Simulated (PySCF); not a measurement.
C$_{3}$H$_{7}$O$_{2}$ (SMILES COCC[O]), doublet, geometry from GFN2-xTB. Base run: DF-B3LYP/STO-3G (PySCF).

PySCF was given this input:
```python
from pyscf import gto, scf, dft

mol = gto.M(
    atom='''
C     1.990232    0.404673    0.012285
O     1.123079   -0.622638   -0.398457
C    -0.167688   -0.238057   -0.674889
C    -1.053511   -0.054876    0.661831
O    -2.241623    0.370929    0.357930
H     2.004153    1.227319   -0.710778
H     1.693747    0.801510    0.991523
H     2.981302   -0.037507    0.091200
H    -0.641156   -1.045567   -1.234945
H    -0.231553    0.705857   -1.227818
H    -1.015250   -1.018851    1.206866
H    -0.457099    0.710468    1.212802
''',
    basis='sto-3g',
    charge=0,
    spin=1,
    verbose=4,
)

mf = dft.UKS(mol)
mf.xc = 'b3lyp'
mf = mf.density_fit(auxbasis='def2-universal-jkfit')
mf.kernel()
```

Variants of this job, named by their change:

```json
[
 {"change": "base", "basis functions": "32", "E (Eh)": "-265.35859", "HOMO (eV)": "-3.22", "dipole (D)": "1.82", "core-seconds (rough)": "9"},
 {"change": "basis = 6-31G", "basis functions": "59", "E (Eh)": "?", "HOMO (eV)": "?", "dipole (D)": "?", "core-seconds (rough)": "20"},
 {"change": "basis = 3-21G", "basis functions": "59", "E (Eh)": "-267.39287", "HOMO (eV)": "-6.15", "dipole (D)": "2.66", "core-seconds (rough)": "10"},
 {"change": "basis = pcseg-0", "basis functions": "59", "E (Eh)": "-268.13528", "HOMO (eV)": "-6.59", "dipole (D)": "2.95", "core-seconds (rough)": "20"},
 {"change": "basis = LANL2DZ", "basis functions": "59", "E (Eh)": "-268.84415", "HOMO (eV)": "-6.73", "dipole (D)": "3.15", "core-seconds (rough)": "10"},
 {"change": "basis = 6-31G*", "basis functions": "84", "E (Eh)": "?", "HOMO (eV)": "-6.59", "dipole (D)": "?", "core-seconds (rough)": "20"},
 {"change": "basis = def2-SV(P)", "basis functions": "84", "E (Eh)": "-268.66193", "HOMO (eV)": "-6.73", "dipole (D)": "2.70", "core-seconds (rough)": "20"},
 {"change": "basis = cc-pVDZ", "basis functions": "?", "E (Eh)": "?", "HOMO (eV)": "-6.59", "dipole (D)": "?", "core-seconds (rough)": "30"},
 {"change": "basis = def2-SVPD", "basis functions": "162", "E (Eh)": "-268.70314", "HOMO (eV)": "-7.08", "dipole (D)": "2.90", "core-seconds (rough)": "40"},
 {"change": "basis = aug-cc-pVDZ", "basis functions": "178", "E (Eh)": "-268.91829", "HOMO (eV)": "-6.99", "dipole (D)": "2.88", "core-seconds (rough)": "40"},
 {"change": "basis = aug-pcseg-1", "basis functions": "178", "E (Eh)": "?", "HOMO (eV)": "-7.03", "dipole (D)": "2.88", "core-seconds (rough)": "40"},
 {"change": "basis = def2-TZVP", "basis functions": "197", "E (Eh)": "-268.99511", "HOMO (eV)": "-6.99", "dipole (D)": "2.82", "core-seconds (rough)": "60"},
 {"change": "basis = pc-2", "basis functions": "248", "E (Eh)": "-269.00352", "HOMO (eV)": "-7.03", "dipole (D)": "2.88", "core-seconds (rough)": "50"}
]
```

Question: Some entries are withheld; supply them.

Answer: 
- basis = 6-31G, E (Eh): -268.79193
- basis = 6-31G, HOMO (eV): -6.60
- basis = 6-31G, dipole (D): 2.94
- basis = 6-31G*, E (Eh): -268.87346
- basis = 6-31G*, dipole (D): 2.72
- basis = cc-pVDZ, basis functions: 105
- basis = cc-pVDZ, E (Eh): -268.88974
- basis = cc-pVDZ, dipole (D): 2.62
- basis = aug-pcseg-1, E (Eh): -268.85152

Totals compare only among sets that treat the same electrons; sets with core potentials leave the core out.

Open shells are given as the SCF converged; they aren't shown to be the lowest states, and a large step between rows can be another state.
